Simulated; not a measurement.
Calculated with an electronic-structure code (gas phase, PBE0-D4/def2-TZVP geometries, no zero-point term in ΔE). CCSD(T)/CBS is the MP2 limit (def2-TZVPP, def2-QZVPP) plus CCSD(T) − MP2 in def2-TZVPP, frozen cores. This one scheme is used for every species. DFT in def2-TZVPP. HSE06 is defined as in plane-wave codes. Elements past krypton have def2 core potentials. For Te outer-core shells are correlated without core-valence functions, which leaves a few kJ/mol of doubt a bond. Each species was taken in one conformer, which may not be the lowest.

`FC#C[SiH3]` + `ClC[TeH]` → `[SiH3][Te]CCl` + `C#CF`  (ligand exchange at the Si–C bond)

| level | ΔE (kJ/mol) | difference from CCSD(T)/CBS |
| --- | --- | --- |
| LDA (SPW92) | -16.4 | 0.7 |
| PBE0-D4 | -19.8 | -2.7 |
| r2SCAN0-D4 | -15.8 | 1.3 |
| BHLYP-D4 | -14.8 | 2.3 |
| ωB97X-V | -13.0 | 4.1 |
| r2SCAN | -12.2 | 4.9 |
| HSE06 | -16.6 | 0.5 |
| MP2/def2-TZVPP | -15.2 | 1.9 |
| HF/def2-QZVPP | -4.6 | 12.5 |
| SCS-MP2/def2-QZVPP | -13.3 | 3.8 |
| CCSD(T)/CBS | -17.1 | 0 |

Largest T1 diagnostic among the species: 0.013.

Leaving LDA and LC-ωPBE aside and taking each functional with its dispersion term where it has one, the values, not all of them listed here, spread over 16.1 kJ/mol, from HSE06-D4 to B97M-V. The D4 term adds −5.8 kJ/mol with B3LYP and −3.3 kJ/mol with PBE0; it sums over pairs of atoms, weighted by their polarisabilities, and B3LYP, whose exchange is more repulsive, gets the larger term.

B3LYP here is the variant with VWN-RPA as its local correlation; programs differ in this.

CCSD(T)/CBS has its own doubt, a few kJ/mol and more with outer-core shells, so smaller differences from it don't rank the levels.

Wall-clock times of runs on species here (4 to 9 atoms): LC-wPBE/def2-TZVPP single point (4 runs), 2 to 4.1 s each on 2 to 4 threads; r2SCAN0-D4/def2-TZVPP single point (4 runs), 2.4 to 6 s each on 2 to 4 threads; CCSD(T)/def2-QZVPP single point, 16 s on one NVIDIA H100 GPU, with 2 threads; PBE0-D4/def2-TZVP vibrational analysis (4 runs), 20 s to 2.4 min each on 2 to 4 threads. They ran on AMD EPYC 7R13 or Arm Neoverse V1. The hosts and some GPUs were shared, so the times are rough. The program was a development build.
